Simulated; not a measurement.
A made-up structure of CH5BOSi, closed shell:

```
atom    x (Å)    y (Å)    z (Å)
 Si1  -0.6412   1.0921  -1.0473
  B2   0.3214  -0.1693   0.1658
  C3   0.5038  -1.2625   1.2062
  O4   1.5684  -0.4983   0.5006
  H5  -1.4987   0.3058  -1.9741
  H6  -1.5178   1.9703  -0.2270
  H7   0.2919   1.9343  -1.8396
  H8   0.4981  -2.3162   0.9435
  H9  -0.0863   0.0746  -1.8677
```

It is relaxed with PBE-D4/def2-SVP and then PBE0-D4/def2-TZVP. Atoms count as bonded within 1.22 times the sum of their covalent radii (H–H: 0.88 Å). The end point is not checked to be a true minimum.

(1) Does its bonding change? (Judge from chemistry; the calculation decides.)

Results:

(1) Computed: Yes. Formed: B2–H9; broken: Si1–H9, B2–O4.

Where it ends: The first stage lowers the energy by 5.21 eV in 21 steps. It ends as CH₅BOSi ([O][CH][BH][SiH3]):
```
9
angstrom
Si -0.7806 1.1635 -1.0618
B 0.3337 -0.4849 -0.7804
C 0.5556 -1.0692 0.6200
O 1.5081 -0.3726 0.9401
H -1.9768 0.7513 -1.8539
H -1.2524 1.7639 0.2147
H -0.0512 2.1983 -1.8426
H 0.1413 -1.8392 1.2928
H 0.9619 -0.9805 -1.6685
```

Labels in which every atom is bracketed show which atoms are joined, not bond orders.

For scale, one of the runs: PBE0-D4/def2-TZVP relaxation, 160 basis functions, launched by `dft run in.yaml --threads 2 --pin off --events-out ev --progress --plain --max-ram 4352MiB`. The run took about 48 s on 2 CPU threads of an Arm Neoverse V2 (shared host).
